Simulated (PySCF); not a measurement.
## Nuclear quadrupole coupling in Mo(SeMe2)(CO)5

Mo(SeMe2)(CO)5, C₇H₆MoO₅Se (singlet state).
Structure used (PBE0-D3(BJ)/def2-SVP), in Å, numbered top down from 1:
```
atom  x, y, z in Å
Mo1    0.6096   -0.0410   -1.1230
Se2    0.4210   -0.0032    1.5287
C3    -0.8665   -1.3909    1.9648
C4    -0.7332    1.5070    1.9302
H5    -1.7661   -1.2771    1.3462
H6    -1.1167   -1.3334    3.0326
H7    -0.3887   -2.3547    1.7473
H8    -1.6415    1.4586    1.3160
H9    -0.9821    1.5013    2.9998
H10   -0.1700    2.4167    1.6856
C11    0.7574   -0.0744   -3.1018
O12    0.8346   -0.0942   -4.2482
C13    2.6509   -0.0965   -0.9675
O14    3.7929   -0.1228   -0.9060
C15   -1.4179    0.0228   -1.2497
O16   -2.5633    0.0630   -1.3020
C17    0.6674    1.9975   -1.1592
O18    0.6950    3.1427   -1.1882
C19    0.5562   -2.0811   -1.1038
O20    0.5234   -3.2263   -1.1024
```

Field gradients from the PBE0/pcSseg-1 (def2-TZVP on Mo) density (PySCF, non-relativistic but for the core potentials past Kr), principal values in atomic units, ordered |Vxx| ≤ |Vyy| ≤ |Vzz|:

```csv
atom,Vxx,Vyy,Vzz
O12,0.0483,0.0974,-0.1457
O14,0.1057,0.1681,-0.2738
O16,0.1013,0.1367,-0.2380
O18,0.1009,0.1489,-0.2498
O20,0.1023,0.1497,-0.2520
```

Problem. Find the asymmetry η = (Vxx − Vyy)/Vzz and the couplings χ = eQV/h (234.96 MHz × Q in barn × V in au), with Q(17O) = −0.0256 b.

Solution. 
| atom | environment | nucleus | η | χzz (MHz) | χxx (MHz) | χyy (MHz) |
| --- | --- | --- | --- | --- | --- | --- |
| O12 | oxygen bonded to C | 17O | 0.34 | 0.877 | -0.291 | -0.586 |
| O14 | oxygen bonded to C | 17O | 0.23 | 1.647 | -0.636 | -1.011 |
| O16 | oxygen bonded to C | 17O | 0.15 | 1.432 | -0.610 | -0.822 |
| O18 | oxygen bonded to C | 17O | 0.19 | 1.503 | -0.607 | -0.896 |
| O20 | oxygen bonded to C | 17O | 0.19 | 1.516 | -0.615 | -0.901 |

The tensor is traceless: Vxx + Vyy + Vzz = 0.

Problem. What is Vzz at O16 in SI units (1 au = 9.71736 × 10²¹ V/m²)?

Solution. -0.2380 au = -2.313 × 10²¹ V/m².

Problem. And the gradient at the other heavy atoms, for which no coupling is worked out here?

Solution. 
```tsv
atom	environment	Vzz (au)	η
Se2	selenium bonded to 2 C and Mo	-4.886	0.57
C3	carbon bonded to Se and 3 H	0.285	0.04
C4	carbon bonded to Se and 3 H	0.285	0.04
C11	carbon bonded to Mo and O	-0.734	0.02
C13	carbon bonded to Mo and O	-0.780	0.04
C15	carbon bonded to Mo and O	-0.773	0.04
C17	carbon bonded to Mo and O	-0.774	0.04
C19	carbon bonded to Mo and O	-0.774	0.03
```

Geometry: PBE0-D3(BJ)/def2-SVP; no solvent, vibrations or thermal averaging. Atoms past krypton carry effective core potentials; spin–orbit coupling is left out. The calculation is non-relativistic apart from the core potentials, for selenium too. With so small a basis the couplings can be 20 % off.

Timing: the PBE0/pcSseg-1 Mo:def2-TZVP NMR shielding run behind this (20 atoms in its input) needed 63 s (wall time) on 2 threads of AMD EPYC 9B45, with a peak memory of 3 GiB. The host was shared with other jobs, which can slow a run.
